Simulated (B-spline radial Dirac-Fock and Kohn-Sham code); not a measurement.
**Total and shell-resolved photoionisation of At⁷⁺**

System: the At⁷⁺ ion, [Xe] 4f14 5d10.

These are calculated numbers from an atomic code on a B-spline grid; the model is a relativistic central-field model (Hartree-Slater potential of the initial state, Latter tail, multipole expansion of the photon field, Dirac-Fock thresholds).

Computed thresholds (eV): K 95818.5, L1 17585.9, L2 16875.3, L3 14305.3, M1 4417.3, M2 4098.8, M3 3513.7, M4 3001.1, M5 2880.0, N1 1142.7, N2 1002.7, N3 855.4, N4 628.5, N5 601.1, N6 302.9, N7 296.6, O1 294.0, O2 242.2, O3 212.2, O4 134.3, O5 130.2.

```
photon energy (eV)  total (b)  K (%)  L (%)  M (%)  N (%)  O (%)
               169     474200      –      –      –      –  100.0
               294     409600      –      –      –      –  100.0
               404  4.844e+06      –      –      –   92.0    8.0
               806  2.733e+06      –      –      –   92.1    7.9
               818  2.666e+06      –      –      –   92.1    7.9
              1360  1.165e+06      –      –      –   91.0    9.0
              1580     859500      –      –      –   90.4    9.6
              3120     707400      –      –   72.7   23.9    3.4
              3520     609700      –      –   76.0   20.9    3.1
              4230     411700      –      –   76.9   20.0    3.1
              4240     409300      –      –   76.9   20.0    3.1
              4870     305700      –      –   77.8   19.1    3.1
              4880     304200      –      –   77.8   19.1    3.1
              5200     260500      –      –   77.8   19.1    3.1
             11800      32810      –      –   77.2   19.1    3.6
             17200      41730      –   70.7   22.6    5.6    1.1
             21800      26330      –   75.2   19.1    4.8    1.0
             22000      25710      –   75.2   19.0    4.8    1.0
             95900       2228   77.8   16.9    4.0    1.0    0.2
             98600       2088   78.1   16.7    4.0    1.0    0.2
```

Run: 3.9 s of CPU time on 1 thread of Neoverse-V1 (shared host), peak memory 0.38 GiB.
